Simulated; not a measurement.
The astatine ion At4+, 81 electrons, occupied as [Hg] 6p1. All-electron calculation, scalar-relativistic Kohn-Sham, r2SCAN, spin-polarised, spherical densities, finite nucleus; open shells are filled with parallel spins first (spin-orbit coupling, left out, can overturn this in heavy ions); meta-GGA in the generalised Kohn-Sham scheme; Fermi nuclear charge, rms radius 5.5391 fm. Program: a radial shooting solver on a logarithmic mesh with Libxc functionals.

Local quantities along the radius. ELF = 1/(1 + alpha^2) is the electron localisation function; alpha = (tau - tau_W)/tau_unif compares the Pauli kinetic energy density with that of the uniform gas (summed over spins). tau is taken from the large components.

```
   r/bohr * ELF (the largest magnitude, 1, reaches the edge; | marks zero)
0.0009488 |                                                      *
 0.001296 |                                                      *
 0.001771 |                                                      *
 0.002419 |                                                      *
 0.003332 |                                                      *
 0.004551 |                                                      *
 0.006218 |                                                     *
 0.008495 |                                                    *
   0.0116 |                                             *
  0.01598 |                           *
  0.02183 |                 *
  0.02983 |                          *
  0.04075 |                                       *
  0.05567 |                                    *
  0.07666 |                    *
   0.1047 |                          *
   0.1431 |                                      *
   0.1955 |                      *
   0.2692 |                       *
   0.3678 |                                       *
   0.5024 |                         *
   0.6864 |                    *
   0.9377 |                                    *
    1.291 |                           *
    1.764 |                    *
     2.41 |                         *
    3.293 |            *
    4.498 |*
    6.195 *
```

On this mesh the ELF has minima near r = 0.022, 0.089, 0.23, 0.59, 1.8 bohr, which separate the shells, and maxima near 0.048 (0.74), 0.14 (0.71), 0.37 (0.72), 0.94 (0.67), 2.4 (0.47).

Timing: the run behind this took 0.38 s on one thread of Arm Neoverse N1. The host was shared, so the time is rough.
